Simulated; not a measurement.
`FB(Cl)Cl` + `OC(F)(F)F` → `FB(Cl)OC(F)(F)F` + HCl at 500 K and 1 bar (ligand exchange at a B–Cl bond).

Program: an electronic-structure code. Geometries: PBE0-D4/def2-TZVP. ΔE: electronic, gas phase. CCSD(T)/CBS is the MP2 limit (def2-TZVPP, def2-QZVPP) plus CCSD(T) − MP2 in def2-TZVPP, frozen cores. This one scheme is used for every species. One conformer a species, not always the lowest.

```csv
species,CCSD(T)/CBS energy (Eh),H − E (kJ/mol),S (J/(mol·K))
`FB(Cl)Cl`,-1044.28221,50.6,320.5
`OC(F)(F)F`,-413.21409,107.2,331.6
`FB(Cl)OC(F)(F)F`,-997.12510,121.0,432.8
HCl,-460.38127,32.5,201.9
```

H − E and S are ideal-gas, rigid-rotor, harmonic terms from PBE0-D4/def2-TZVP, for one conformer and one mirror image of each species. 1 Eh = 2625.50 kJ/mol, R = 8.31446 J/(mol·K).

Question: By hand: ΔE, ΔH, ΔS and ΔG.

Answer: ΔE = (-997.12510) + (-460.38127) − (-1044.28221) − (-413.21409) = -0.01007 Eh = -26.4 kJ/mol. Δ(H − E) = 121.0 + 32.5 − 50.6 − 107.2 = -4.3, so ΔH = -30.7 kJ/mol. ΔS = 432.8 + 201.9 − 320.5 − 331.6 = -17.4 J/(mol·K). ΔG = -30.7 − 500 × (-17.4)/1000 = -22.0 kJ/mol.

Question: By hand: the equilibrium constant, and the temperature at which ΔG would vanish if ΔH and ΔS stayed fixed.

Answer: log₁₀ K = −ΔG/(RT ln 10) = 2.3. ΔG = 0 at ΔH/ΔS = 1764 K, though so small a ΔS makes that figure unsure.

ΔH outweighs TΔS. A doubt of 5 kJ/mol in ΔE shifts log₁₀ K by 0.5 here. Other conformers and mirror images would add mixing entropy, several J/(mol·K) or more a flexible species. Modes under 60 cm⁻¹, often nearly free rotors, make the harmonic entropy too high. These are equilibria of isolated gas molecules and say nothing of rates. Largest T1 diagnostic: 0.012 (customary marks: 0.02 for closed shells, 0.045 for open ones).

Wall times of runs on species here (2 to 8 atoms): PBE0-D4/def2-TZVPP single point (4 runs), 0.2 to 4.9 s each on 2 to 4 threads; PBE0-D4/def2-TZVP vibrational analysis (4 runs), 1.5 s to 1.8 min each on 2 to 4 threads, plus one NVIDIA H100 GPU for one of the runs. They ran on AMD EPYC 7R13 or Arm Neoverse V1 (where recorded). Some hosts and some GPUs were shared, and the program was a development build.
